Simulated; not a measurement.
Charge is removed step by step from the 3s down level of neutral bromine, starting from [Ne] 3s(up 1, down 1) 3p6 3d10 4s2 4p5. Level of theory: scalar-relativistic Kohn-Sham, PBEsol, spin-polarised, spherical densities, point nucleus; open shells are filled with parallel spins first (a radial shooting solver on a logarithmic mesh with Libxc functionals). At the starting occupation the eigenvalue is -237.57 eV. Estimate the energy to remove one whole electron from this level, the eigenvalue at the end, and how far E(n) bends from a straight line.

Answer. Delta-SCF 249.24 eV; final eigenvalue -261.51 eV; the deviation from the straight line is -2.995 eV at 0.5 electron removed, the largest on the grid computed. Slater's transition state (half an electron removed) gives 249.21 eV. Integrating minus the eigenvalue over the occupation (Janak's theorem) gives 249.32 eV. In this scalar-relativistic scheme the density is built from large components alone, so the theorem holds only approximately. The mean slope of the eigenvalue, de/dn, is 23.9 eV per electron.

Cost: 5 timed runs behind this took 0.17 to 0.18 s of wall time each (median 0.18 s), on one thread (processor not recorded).
